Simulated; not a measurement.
Task: Neutral oganesson, [Rn] 5f14 6d10 7s2 7p6. Method: non-relativistic Kohn-Sham, PBE, spin-polarised, spherical densities, point nucleus; computed with a radial shooting solver on a logarithmic mesh with Libxc functionals. Every spin shell is full or empty, so the densities are truly spherical. Functionals are evaluated on that one density, not self-consistently. Rank these exchange functionals by their error against the exact value of the orbitals, and give that value: LDA, B88, PBEsol, RPBE, PW91, OPTX, AM05, SOGGA, B86b, G96, EV93, revTPSS, MS2, Tao-Mo, TASK.

Result: Exact: -645.760 hartree. From best to worst, with 100 (|E| - |E exact|)/|E exact| (equal figures are ties): PW91 0.00, B88 +0.01, B86b -0.07, RPBE -0.28, G96 +0.45, EV93 -0.64, MS2 -0.72, Tao-Mo -0.85, revTPSS -0.90, PBEsol -1.57, SOGGA -1.57, TASK -1.61, OPTX +2.29, AM05 -3.09, LDA -3.22.

Cost: the calculation behind this needed 0.54 s on one thread (processor not recorded).
